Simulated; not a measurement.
Program: an electronic-structure code. Geometries: PBE0-D4/def2-TZVP. ΔE: electronic, gas phase. CCSD(T)/CBS adds triple-zeta CCSD(T) − MP2 to the extrapolated MP2 energy (def2 sets, frozen cores). This one scheme is used for every species. Functionals use def2-TZVPP. Elements past krypton have def2 core potentials. For I outer-core shells are correlated without core-valence functions, which leaves a few kJ/mol of doubt a bond.

`I[SiH]1CS1` + `C=C(C)C` → `C[SiH]1CS1` + `C=C(C)I`  (formal exchange of groups at the Si–I bond)

`I[SiH]1CS1`:

Cartesian coordinates in Å:
```
I 1.111 -2.618 -0.008
Si -0.396 -0.728 0.056
C 0.286 0.973 0.076
S -0.538 0.568 -1.556
H -1.607 -1.076 0.823
H -0.215 1.765 0.625
H 1.359 1.115 -0.016
```

`C=C(C)C`:

Cartesian coordinates in Å:
```
C -1.243 0.735 0.548
C -0.173 0.103 0.077
C 0.828 -0.549 0.976
C 0.107 -0.003 -1.389
H -1.961 1.204 -0.115
H -1.435 0.804 1.614
H 0.912 -1.618 0.753
H 0.562 -0.437 2.028
H 1.824 -0.121 0.824
H 0.155 -1.052 -1.700
H -0.656 0.498 -1.985
H 1.080 0.437 -1.631
```

`C[SiH]1CS1`:

```xyz
10

C     1.537    0.016   -0.376
Si   -0.031    0.294    0.576
C    -1.665   -0.143   -0.146
S    -1.180   -1.334    1.207
H     2.369   -0.184    0.303
H     1.425   -0.839   -1.045
H     1.788    0.899   -0.969
H     0.025    1.468    1.477
H    -2.549    0.438    0.099
H    -1.719   -0.614   -1.124
```

`C=C(C)I`:

Cartesian coordinates in Å:
```
C -1.273 -0.471 -0.375
C -0.044 0.013 -0.436
C 0.851 0.282 0.721
I 0.795 0.472 -2.309
H -1.882 -0.646 -1.252
H -1.703 -0.706 0.594
H 1.775 -0.298 0.644
H 1.135 1.336 0.760
H 0.346 0.018 1.653
```

```
             level  ΔE (kcal/mol)
            PBE-D4           20.8
           ωB97X-V           21.4
           ωB97M-V           21.2
            r2SCAN           21.3
              PBE0           22.2
CCSD(T)/def2-TZVPP           20.1
    MP2/def2-QZVPP           21.0
     MP2/CBS(def2)           21.4
```

Problem. What does CCSD(T)/CBS give? (Estimate.)

Solution. The calculation gave: +21.1 kcal/mol. The listed levels differ from it by -0.3, 0.3, 0.1, 0.2, 1.1, -1.0, -0.1, 0.3 kcal/mol.

Largest T1 diagnostic among the species: 0.011.

In def2-TZVPP, CCSD(T) changes the Hartree–Fock value by −4.1 kcal/mol (the triples alone add −0.6 kcal/mol) and MP2 changes it by −3.8 kcal/mol. From PBE to PBE0 (25 % exact exchange), in def2-TZVPP and without D4, ΔE moves by +1.4 kcal/mol.

CCSD(T)/CBS has its own doubt, a few kJ/mol and more with outer-core shells, so smaller differences from it don't rank the levels.

Wall times of runs on species here (7 to 12 atoms): PBE-D4/def2-TZVPP single point (4 runs), 1.8 to 6.5 s each on 2 to 4 threads; wB97X-V/def2-TZVPP single point (4 runs), 5.5 to 20 s each on 2 to 4 threads; B97M-V/def2-TZVPP single point (3 runs), 6 to 25 s each on 2 to 4 threads; CCSD(T)/def2-QZVPP single point, 16 s on one NVIDIA H100 GPU, with 2 threads; MP2/def2-QZVPP single point (3 runs), 16 to 39 s each on 2 to 4 threads; PBE0-D4/def2-TZVP vibrational analysis (3 runs), 95 s to 4.6 min each on 2 to 4 threads. They ran on Arm Neoverse N1 or Arm Neoverse V1 (where recorded). Some hosts and some GPUs were shared, and the program was a development build.
